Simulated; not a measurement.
Program: an electronic-structure code.

Input file:

```yaml
crystal:
  periodic: [false, false, false]
  atoms:
    - { symbol: Al, position_ang: [-0.000126, 0.200272, -0.004693] }
    - { symbol: H, position_ang: [-0.006304, 0.747293, 1.490495] }
    - { symbol: H, position_ang: [1.370406, 0.132758, -0.804117] }
    - { symbol: H, position_ang: [-1.374538, 0.054278, -0.786781] }
    - { symbol: Br, position_ang: [0.084252, -2.542567, 0.970477] }
    - { symbol: H, position_ang: [0.082009, -2.123733, 2.339319] }
basis:
  gaussian: { orbitals: def2-SVP }
hamiltonian:
  xc: b3lyp
neb:
  order_check: false
  images: 1
  f_tol: 0.05
  max_iterations: 8
  climbing: true
  final_atoms:
    - { symbol: Al, position_ang: [0.02231153, -0.63217627, -0.23269665] }
    - { symbol: H, position_ang: [0.00933479, 0.29266191, 2.01561216] }
    - { symbol: H, position_ang: [1.39333188, 0.11376108, -0.44495294] }
    - { symbol: H, position_ang: [-1.39118662, 0.03534065, -0.42668063] }
    - { symbol: Br, position_ang: [0.08819464, -2.88423946, 0.13175488] }
    - { symbol: H, position_ang: [0.03371278, -0.45704691, 2.16166317] }
  initial_path:
    images:
      - { positions_ang: [[-0.000126, 0.200272, -0.004693], [-0.006304, 0.747293, 1.490495], [1.370406, 0.132758, -0.804117], [-1.374538, 0.054278, -0.786781], [0.084252, -2.542567, 0.970477], [0.082009, -2.123733, 2.339319]] }
      - { positions_ang: [[-0.00247472, 0.01435499, 0.01638988], [0.00261899, -0.03794294, 1.92566697], [1.34643817, 0.03822062, -0.76685047], [-1.35554792, 0.0332039, -0.75977933], [0.11768795, -2.57716407, 0.7999073], [0.04697654, -1.0023715, 1.98936565]] }
      - { positions_ang: [[0.02231153, -0.63217627, -0.23269665], [0.00933479, 0.29266191, 2.01561216], [1.39333188, 0.11376108, -0.44495294], [-1.39118662, 0.03534065, -0.42668063], [0.08819464, -2.88423946, 0.13175488], [0.03371278, -0.45704691, 2.16166317]] }
  n_images: 5
```

Run as:

```bash
$ dft run input.yaml --threads 1 --pin off --max-ram 2048MiB --backend cpu --events-out ev --progress --plain --runs-dir out
```

Q: What happens when this is run?

A: The program refused the input.

```
Error: YAML parse error: error: line 32 column 3: unknown field `n_images`, expected one of images, spring, climbing, order_check, relax_end_points, f_tol, exx_force_gate, max_iterations, max_displacement, density_extrapolation, optimiser, initial_path, freeze_fraction, magnetization_jump, magnetization_bend, levels_near_fermi, parallel_images, constraints, final_atoms
  --> <input>:32:3
   |
30 |       - { positions_ang: [[-0.00247472, 0.01435499, 0.01638988], [0…
31 |       - { positions_ang: [[0.02231153, -0.63217627, -0.23269665], […
32 |   n_images: 5
   |   ^ unknown field `n_images`, expected one of images, spring, climbing, order_check, relax_end_points, f_tol, exx_force_gate, max_iterations, max_displacement, density_extrapolation, optimiser, initial_path, freeze_fraction, magnetization_jump, magnetization_bend, levels_near_fermi, parallel_images, constraints, final_atoms
```

The B3LYP/def2-SVP path search behind this (6 atoms in its input) lasted 0.02 s of wall time on one thread of Intel Xeon Platinum 8488C (Sapphire Rapids). The host was shared, and the program was a development build.
